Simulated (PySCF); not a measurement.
Someone meant to run CASSCF(3,5)/6-31G* (PySCF) on C₂H₃N, charge -1, doublet, geometry from GFN2-xTB (a state made from the parent by changing its charge; the spin is typed, not shown lowest) (a gas-phase anion, which may not be bound at this level).

The PySCF input:
```python
from pyscf import gto, scf, mcscf
import numpy

mol = gto.Mole()
mol.atom = '''
    C    -1.14770248    0.01610211    0.00827962
    C     0.34697695   -0.39834008    0.10833190
    N     1.34763062    0.28448326   -0.09518231
    H    -1.65597133   -0.62478807   -0.72557629
    H    -1.63693707   -0.14461430    0.97907400
    H    -1.33615273    1.07144737   -0.28689065
'''
mol.basis = '6-31g*'
mol.charge = -1
mol.spin = 1
mol.verbose = 4
mol.build()

mf = scf.ROHF(mol)
mf.kernel()
mc = mcscf.CASSCF(mf, 5, 3)
mc.fix_spin_(ss=0.75)
mc.max_cycle_macro = 1
mc.kernel()
occ = numpy.linalg.eigvalsh(mc.fcisolver.make_rdm1(mc.ci, mc.ncas, mc.nelecas))[::-1]
ss = mc.fcisolver.spin_square(mc.ci, mc.ncas, mc.nelecas)[0]
print('natural occupations', occ.round(4), ' <S^2>', round(ss, 4))
```

Output, abridged:

```
CAS (2e+1e, 5o), ncore = 10, nvir = 33
max_cycle_macro = 1
max_cycle_micro = 4
conv_tol = 1e-07
conv_tol_grad = None
orbital rotation max_stepsize = 0.02
orbital rotation threshold for CI restart = 0.01
augmented hessian ah_max_cycle = 30
augmented hessian ah_conv_tol = 1e-12
augmented hessian ah_linear dependence = 1e-14
augmented hessian ah_level shift = 1e-08
augmented hessian ah_start_tol = 2.5
augmented hessian ah_start_cycle = 3
augmented hessian ah_grad_trust_region = 3
kf_trust_region = 3
kf_interval = 4
ci_response_space = 4
ci_grad_trust_region = 3
with_dep4 0
natorb = False
canonicalization = True
sorting_mo_energy = False
ao2mo_level = 2
internal_rotation = False
******** <class 'pyscf.fci.addons.SpinPenaltyFCISolver'> ********
max. cycles = 50
conv_tol = 1e-08
davidson only = True
linear dependence = 1e-12
level shift = 0.001
max iter space = 12
nroots = 1
pspace_size = 400
spin = None
CASCI E = -131.813622552629  S^2 = 0.7500000
Set conv_tol_grad to 0.000316228
macro iter   1 ( 21 JK    4 micro), CASSCF E = -131.829051340976  dE = -1.54287883e-02  S^2 = 0.7500000
               |grad[o]|=0.0175  |grad[c]|=0.0215  |ddm|=0.0427  |maxRot[o]|=0.311
1-step CASSCF not converged,   1 macro ( 21 JK   4 micro) steps
CASSCF canonicalization
Density matrix diagonal elements [1.94771086e+00 9.99466581e-01 4.72564095e-04 5.22641430e-02
 8.58479808e-05]
CASSCF energy = -131.829051340976
CASCI E = -131.829051340976  E(CI) = -1.60949447711616  S^2 = 0.7500000
natural occupations [1.948e+00 9.995e-01 5.200e-02 5.000e-04 0.000e+00]  <S^2> 0.75
```

Question: Diagnose this run.

Answer: max_cycle_macro is too small. The run doesn't converge: `1-step CASSCF not converged,   1 macro ( 21 JK   4 micro) steps`. Mend: leave the default.
```diff
 mc.fix_spin_(ss=0.75)
-mc.max_cycle_macro = 1
 mc.kernel()
```
The mended run converges to -131.84459 Eh.
